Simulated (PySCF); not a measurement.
Trends in electronic spectra. Computed, not measured: PySCF 2.14.0, density-fitted response routines, TDDFT CAM-B3LYP/def2-SVPD, vertical, gas phase, core orbitals frozen in the response. Geometries: PBE0-D3(BJ)/def2-SVP; one conformer of each isolated species. Triplets are in the Tamm–Dancoff approximation. Atoms past krypton carry core potentials; spin–orbit coupling is left out. Ions are computed without counter-ions or solvent.

Question: Rank by computed LUMO energy, highest first.
A. `[SiH3][As]([SiH3])[SiH3]`
B. `CC1(C)CS1`
C. `C/C=C/SC`
D. `CCC(C)=S`
E. `[Cl][Sn-]([Cl])([Cl])([Cl])[Cl]`
F. `CCc1ccsc1`
G. `F[C@H](Br)Cl`

Answer: E (1.48 eV), C (1.26 eV), B (0.98 eV), F (0.73 eV), A (0.52 eV), G (-0.14 eV), D (-0.84 eV).

```csv
SMILES,LUMO (eV),HOMO (eV),α (au),T1 (eV),first f ≥ 0.01 (nm),S1 mainly
[Cl][Sn-]([Cl])([Cl])([Cl])[Cl],1.48,-5.97,121.6,3.95,266,H→L (97%)
C/C=C/SC,1.26,-7.10,75.3,3.65,224,H→L (63%)
CC1(C)CS1,0.98,-7.80,68.3,4.38,201,H→L (83%)
CCc1ccsc1,0.73,-7.96,87.5,3.78,217,H→L (81%)
[SiH3][As]([SiH3])[SiH3],0.52,-8.46,122.1,5.22,212,H→L (88%)
F[C@@H](Cl)Br,-0.14,-10.05,50.6,5.23,174,H→L (89%)
CCC(C)=S,-0.84,-7.63,72.1,2.09,215,H→L (99%)
```

H and L stand for HOMO and LUMO.

- `[Cl][Sn-]([Cl])([Cl])([Cl])[Cl]`: Löwdin shares by element: HOMO chlorine 99% or more; LUMO chlorine 46% or more, tin 26% (atoms not listed hold the other 27%).
- `C/C=C/SC`: Löwdin shares by element: HOMO sulfur 46%, carbon 42% or more; LUMO sulfur 52%, hydrogen 16% or more, carbon 15% or more (atoms not listed hold the other 17%).
- `CC1(C)CS1`: Löwdin shares by element: HOMO sulfur 75%, carbon 15% or more; LUMO sulfur 50%, carbon 25% or more, hydrogen 5% or more (atoms not listed hold the other 20%).
- `CCc1ccsc1`: Löwdin shares by element: HOMO carbon 70% or more, sulfur 12% (atoms not listed hold the other 18%); LUMO carbon 54% or more, sulfur 22% (atoms not listed hold the other 24%).
- `[SiH3][As]([SiH3])[SiH3]`: Löwdin shares by element: HOMO arsenic 61%, silicon 28%; LUMO silicon 47%, arsenic 28% (atoms not listed hold the other 25%).
- `F[C@@H](Cl)Br`: Löwdin shares by element: HOMO bromine 74%, chlorine 20%; LUMO bromine 54%, carbon 24%, chlorine 15%.
- `CCC(C)=S`: S1 has the pattern of n→π* at C=S.

Run times: 7 timed runs behind this (TDDFT CAM-B3LYP/def2-SVPD; inputs of 5 to 15 atoms) took 24 s to 2.2 min of wall time each (median 61 s), on one thread of Intel Xeon Platinum 8259CL (where recorded). Some hosts were shared with other jobs, which can slow a run.
